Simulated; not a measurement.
The californium ion Cf7+, 91 electrons, occupied as [Rn] 5f5. Calculated with a radial shooting solver on a logarithmic mesh with Libxc functionals: non-relativistic Kohn-Sham, PBE, spin-polarised, spherical densities, point nucleus; open shells are filled with parallel spins first (spin-orbit coupling, left out, can overturn this in heavy ions); relativity is left out, which matters for an element this heavy.

Normalised radial functions P(r) = r R(r), r in bohr:

r         5d down    5f up
0.00189    0.0001   0.0000
0.002183   0.0002   0.0000
0.002521   0.0002   0.0000
0.002911   0.0003   0.0000
0.003362   0.0005   0.0000
0.003883   0.0008   0.0000
0.004485   0.0012   0.0000
0.005179   0.0018   0.0000
0.005981   0.0027   0.0000
0.006908   0.0041   0.0000
0.008042   0.0062   0.0001
0.009287   0.0092   0.0001
0.01073    0.0135   0.0002
0.01239    0.0198   0.0004
0.01431    0.0286   0.0007
0.01652    0.0411   0.0012
0.01908    0.0582   0.0021
0.02204    0.0815   0.0034
0.02545    0.1125   0.0056
0.02939    0.1525   0.0091
0.03394    0.2027   0.0147
0.0392     0.2631   0.0232
0.04527    0.3321   0.0361
0.0527     0.4095   0.0565
0.06086    0.4790   0.0844
0.07029    0.5324   0.1230
0.08118    0.5538   0.1746
0.09375    0.5257   0.2402
0.1083     0.4319   0.3191
0.125      0.2644   0.4074
0.1444     0.0295   0.4965
0.1668    -0.2462   0.5731
0.1926    -0.5149   0.6197
0.2224    -0.7141   0.6168
0.2569    -0.7804   0.5468
0.2967    -0.6699   0.3991
0.3454    -0.3563   0.1612
0.3989     0.0810  -0.1241
0.4606     0.5667  -0.4354
0.532      0.9959  -0.7315
0.6144     1.2769  -0.9695
0.7096     1.3604  -1.1144
0.8195     1.2559  -1.1502
0.9464     1.0222  -1.0834
1.093      0.7388  -0.9388
1.262      0.4747  -0.7503
1.458      0.2693  -0.5514
1.684      0.1332  -0.3699
1.96       0.0535  -0.2171
2.263      0.0189  -0.1164
2.614      0.0055  -0.0549
3.019      0.0013  -0.0222
3.486      0.0002  -0.0075
4.026      0.0000  -0.0020
4.65       0.0000  -0.0004

5d down: eigenvalue -238.14 eV, 2 radial nodes at r = 0.147, 0.389 bohr, <r> = 0.758 bohr, 90 % of the charge inside 1.09 bohr. 5f up: eigenvalue -117.24 eV, 1 radial node at r = 0.376 bohr, <r> = 0.933 bohr, 90 % of the charge inside 1.40 bohr.

Cost: the calculation behind this took 0.27 s on one thread (processor not recorded).
